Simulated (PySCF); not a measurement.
Numbering as in the mapped SMILES `[NH2:1][CH2:2][c:3]1[cH:4][cH:5][cH:6][cH:7][cH:8]1`. Each H is labelled by its parent atom.

One computed conformer, non-relativistic, one averaged value for each set of equivalent atoms, isolated molecule. σ from GIAO-PBE0/pcSseg-1; GFN2-xTB geometry; PySCF 2.14.0 with density-fitted response routines.

Shifts are taken against calculated references (same method and geometry level): ¹³C against TMS.

Task: Do the ¹³C shifts follow the atomic charges (in e)? Tabulate both.

Result: 
```tsv
atoms	hybridisation	δ (ppm)	σ para (ppm)	Hirshfeld	IAO	Mulliken	ESP-fitted
C3	sp2	153.5	-228	-0.00	-0.01	-0.29	-0.20
C5/C7	sp2	135.0	-202	-0.05	-0.15	-0.07	-0.16
C4/C8	sp2	132.4	-198	-0.06	-0.16	-0.03	-0.14
C6	sp2	131.8	-199	-0.05	-0.16	-0.08	-0.06
C2	sp3	54.6	-109	-0.03	-0.15	+0.05	+0.39
```

Correlation coefficients of δ with charge over these carbons: Hirshfeld -0.02, IAO +0.44, Mulliken -0.76, ESP-fitted -0.99; with the paramagnetic shielding -1.00. Among the 4 sp2 carbons alone: Hirshfeld +1.00, IAO +1.00, Mulliken -0.98, ESP-fitted -0.73. With so few points, grouped by hybridisation, these coefficients are fragile. Charge is one influence among several: hybridisation and low-lying excitations act through the paramagnetic term.

Shifts are as computed. Against solution values, carbons near 30 ppm lie about +3 ppm off and those near 130 ppm about +5 ppm. Of 1211 compounds with measured shifts, 218 miss one by over three times the rms of a fit or turn the order of signals round; such compounds aren't used in these exercises.

The PBE0/pcSseg-1 NMR shielding run behind this (17 atoms in its input) took 35 s of wall time on one thread (processor not recorded).
